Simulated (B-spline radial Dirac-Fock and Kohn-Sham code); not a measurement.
How the binding energies of Fm⁸⁵⁺ add up

System: the Fm⁸⁵⁺ ion, [Ne] 3s2 3p3; nuclear rms radius 5.8852 fm (A = 257).

Input file task.json (cfg lists n, l and occupation; rrms is the nuclear radius in fm):

```json
{"items": [{
  "Z": 100,
  "q": 85,
  "cfg": [[1, 0, 2], [2, 0, 2], [2, 1, 6], [3, 0, 2], [3, 1, 3]],
  "A": 257,
  "rrms": 5.8852,
  "do": ["binding"]
}]}
```

Run with: `python xray_run.py task.json out`

The computed values come from a B-spline atomic structure program: multi-electron Dirac-Fock with separately optimised hole states, Breit and Lamb-shift corrections added in first order. No correlation. Energies are counted from the vacuum level. Subshells whose hole state is unreliable or did not converge are left out.

All terms are in eV, carry their sign (relaxation lowers the binding energy) and add up to the binding energy; ⟨r⟩ is the mean radius of the orbital in the initial state.

| subshell | −ε (Koopmans) | relaxation | Gaunt | retardation | self-energy | vacuum polarisation | binding energy | ⟨r⟩ (bohr) |
| --- | --- | --- | --- | --- | --- | --- | --- | --- |
| K | 151582.2 | -39.70 | -698.58 | 64.52 | -485.30 | 137.93 | 150561.1 | 0.012 |
| L1 | 35973.0 | -7.40 | -87.16 | 6.56 | -86.44 | 23.99 | 35822.5 | 0.049 |
| L3 | 29149.5 | -7.06 | -82.78 | 20.51 | -8.95 | -0.56 | 29070.6 | 0.050 |
| M1 | 14342.7 | -0.79 | -22.79 | 2.48 | -23.17 | 6.47 | 14304.9 | 0.122 |
| M2,3 | 12962.8 | -0.80 | -26.43 | 5.41 | -3.58 | 0.32 | 12937.7 | 0.130 |

For the deepest level, K (1s), the Breit terms make up -0.421 % of the binding energy, QED -0.231 % and orbital relaxation -0.026 %.

Going to the tabulated ground configuration of the next ion removes an electron from M2,3 (3p), computed at 12937.7 eV. NIST lists 12390 ± 220 eV as the ionisation energy of this species (theoretical), -547.73 eV from the computed value. Where a p, d or f shell is open in either ion the computed value averages over both j values and all terms, while the table refers to the lowest levels; that difference holds spin-orbit splitting (largest in heavy or highly charged ions), term energies where several electrons share open shells, and correlation, and it can reach 10 % or more.
